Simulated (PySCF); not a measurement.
A species of formula C5H13FSi2 has this rotational fingerprint, computed with PBE0/pcSseg-1 in PySCF (dipole) on a GFN2-xTB geometry, gas phase:

```
Rotational constants : A = 1666, B = 999.2, C = 957.8 MHz
Dipole components    : |μa| = 0.42 D, |μb| = 0.51 D, |μc| = 1.84 D
Inertial defect      : -281.39 u·Å²
κ                    : -0.88
```

Task: Which candidate fits, each taken in the one conformer that was computed?
A. `[CH2:1]=[C:2]([CH3:3])[SiH2:4][C@@H:5]([F:6])[CH2:7][SiH3:8]` with C1–C2–Si4–C5 -108°, C2–Si4–C5–F6 -74°, Si4–C5–C7–Si8 72°
B. `[CH3:1][CH2:2][SiH2:3][CH2:4]/[C:5]([SiH3:6])=[CH:7]/[F:8]` with C1–C2–Si3–C4 64°, C2–Si3–C4–C5 59°, Si3–C4–C5–Si6 77°
C. `[CH2:1]=[CH:2][C:3]([SiH3:4])([SiH3:5])[CH2:6][CH2:7][F:8]` with C1–C2–C3–Si4 91°, C2–C3–C6–C7 66°, C3–C6–C7–F8 75°
D. `[CH3:1][C@@H:2]([F:3])/[CH:4]=[CH:5]\[CH:6]([SiH3:7])[SiH3:8]` with C1–C2–C4–C5 89°, C4–C5–C6–Si7 -122°

Result: C. It is C=CC([SiH3])([SiH3])CCF, an asymmetric top, point group C1. The candidates at the same level (rigid rotor, commonest isotopes):

```csv
SMILES,A (MHz),B (MHz),C (MHz),μa (D),μb (D),μc (D),Δ (u·Å²),point group,rotor
C=C(C)[SiH2][C@@H](F)C[SiH3],1634,937.3,747.9,0.27,1.14,0.02,-172.72,C1,asymmetric top
C=CC([SiH3])([SiH3])CCF,1666,999.2,957.8,0.42,0.51,1.84,-281.39,C1,asymmetric top
C[C@@H](F)/C=C\C([SiH3])[SiH3],1933,712.6,582.4,1.39,1.01,0.44,-102.98,C1,asymmetric top
CC[SiH2]C/C([SiH3])=C/F,1794,843.4,663.6,1.46,0.04,0.71,-119.45,C1,asymmetric top
```

`CC[SiH2]C/C([SiH3])=C/F` has C 31 % too low; `C[C@@H](F)/C=C\C([SiH3])[SiH3]` has C 39 % too low; `C=C(C)[SiH2][C@@H](F)C[SiH3]` has C 22 % too low. No structure here is proved a minimum.

Timing: 4 timed runs behind this (PBE0/pcSseg-1 NMR shielding; inputs of 21 atoms) took 59 to 99 s of wall time each, on one thread of various Arm Neoverse and Intel Xeon processors. The hosts were shared, so the times are rough.
